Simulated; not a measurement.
Starting geometry of a relaxation: O3Zr, start arrangement: centred triangle, atoms in the order O-O-O-Zr.

```xyz
4

O      0.0000     0.0000     0.0000
O      1.7162     0.0000     0.0000
O     -0.8581     1.4863     0.0000
Zr    -0.8581    -1.4863     0.0000
```
Charge 0, spin multiplicity 1.

Q: Where does a relaxation with B3LYP (VWN5)-D3(BJ)/def2-TZVP with def2 ECPs, restricted take it?

A: After 18 energy evaluations the energy has fallen by 243.5 kcal/mol and the atoms rearrange to a network that is planar, 4 bonds (1 O with 1 neighbour, 2 O with 2 neighbours, 1 Zr with 3 neighbours). Against the start: Newly counted as bonds: O1–O3 (1.72 → 1.49 Å), O2–Zr4 (2.97 → 1.78 Å), O3–Zr4 (2.97 → 2.12 Å). The end point (Cs): first-order saddle, 187i cm⁻¹. The lowest imaginary mode moves mainly O3, O2, O1.
Displaced along the imaginary mode, the structure relaxes by a further 16.4 kcal/mol and now the bonds are those of the previous point: three-dimensional, 4 bonds (1 O with 1 neighbour, 2 O with 2 neighbours, 1 Zr with 3 neighbours) (now against before: O–Zr 1.76/1.97 against 1.78/1.90/2.12 Å; sorted bond angles differing by up to 37°; O–O–Zr–O torsions 101° against 0/180°). The end point (Cs): minimum.

Final geometry:
```xyz
4

O     -0.1196     1.3266    -0.3474
O      1.2739    -1.3509     0.4947
O     -1.1307     0.6587     0.5253
Zr    -0.0236    -0.6344    -0.4592
```

Spin–orbit coupling is left out, which matters for heavy atoms. The multiplicity was held at 1; other spin states were not compared, and one may lie lower. Bonds are judged by distance (1.2 times the sum of covalent radii, 1.32 for bridging hydrogen, 1.5 where pieces are held stiffly; atoms across a flat four-ring of two O, N, S or halogen bridges, and doubly bridged s-block atoms, are not joined).

The first relaxation and Hessian took about 2.2 core-minutes (a rough figure).
